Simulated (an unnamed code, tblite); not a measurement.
Cost and result up the ladder for C20H28B (49 atoms). The state is a doublet with charge 0. Geometry: PBE-D4/def2-SVP.

```
atom    x (Å)    y (Å)    z (Å)
  B1   0.8551   0.8251  -3.2271
  C2  -2.8046  -0.1719  -1.9755
  C3   1.7769   2.2644  -1.2188
  C4   2.3980  -0.1613  -1.3117
  C5  -0.0177  -0.4152  -0.4770
  C6   1.9928  -1.6623   0.6482
  C7   1.4755   0.8169   0.8688
  C8  -0.2847  -2.2584   1.3606
  C9  -0.4217   1.1364  -0.4824
 C10  -2.9080   1.0391   0.2591
 C11  -0.9136   0.1944   1.6135
 C12  -2.3139  -1.4055   0.1960
 C13   1.0992  -0.7422   2.8184
 C14   1.9497   1.0494  -2.1400
 C15  -3.0971  -0.2836  -0.5152
 C16   0.8600   1.8865  -0.0445
 C17   1.4962  -0.4073  -0.0819
 C18  -0.8927  -1.0309   0.6653
 C19   1.1254  -1.9598   1.8730
 C20   0.5463   0.4869   2.0761
 C21  -1.4488   1.2808   0.6664
 H22   0.2597   1.7782  -3.7037
 H23   0.6971  -0.2716  -3.7385
 H24  -2.5371  -1.0637  -2.5634
 H25  -3.0738   0.7420  -2.5279
 H26   1.3399   3.1194  -1.7758
 H27   2.7564   2.6053  -0.8148
 H28   2.4061  -1.0802  -1.9364
 H29   3.4385  -0.0173  -0.9415
 H30  -0.1918  -0.9196  -1.4488
 H31   1.9853  -2.5335  -0.0434
 H32   3.0535  -1.5025   0.9424
 H33   2.4909   1.0841   1.2375
 H34  -0.2596  -3.1199   0.6571
 H35  -0.9541  -2.5556   2.1977
 H36  -0.8184   1.4882  -1.4573
 H37  -3.2765   1.8905  -0.3525
 H38  -3.5322   1.0215   1.1790
 H39  -1.5633   0.0305   2.5019
 H40  -2.2534  -2.2996  -0.4627
 H41  -2.8827  -1.7258   1.0967
 H42   2.1237  -0.5310   3.1944
 H43   0.4713  -0.9662   3.7080
 H44   2.7534   1.2795  -2.9042
 H45  -4.1842  -0.5526  -0.4305
 H46   0.6018   2.8064   0.5206
 H47   1.5255  -2.8437   2.4142
 H48   0.5294   1.3660   2.7570
 H49  -1.3778   2.2901   1.1236
```

The unnamed code on 2 threads of AMD EPYC 7R13 on a shared host and a share (18 GiB) of an NVIDIA H100 80GB HBM3; xTB runs through tblite. Times are rough, summed over both states, and most runs start from the orbitals of an earlier one. B2PLYP/def2-TZVP serves as the yardstick here, not as an exact answer. The other state is a singlet.

The xTB rows come from tblite. Correlated methods freeze 21 core orbitals. Single mean-field runs in def2-TZVP are fitted with def2-universal-jkfit.

Correlated methods converge slowly with the basis.

Raw xTB energies of ions are shifted by several eV, and xTB has no spin-polarisation term.

```tsv
level	functions	wall time	vertical IE (eV)	difference from B2PLYP/def2-TZVP (eV)
GFN2-xTB	112	-	11.24	3.79
GFN1-xTB	140	-	12.40	4.95
PBE-D4/def2-TZVP	819	29 s	7.14	-0.32
PBE0-D4/def2-TZVP (with forces)	819	33 s	7.55	0.10
B2PLYP/def2-TZVP (with forces)	819	62 s	7.45	0.00
```
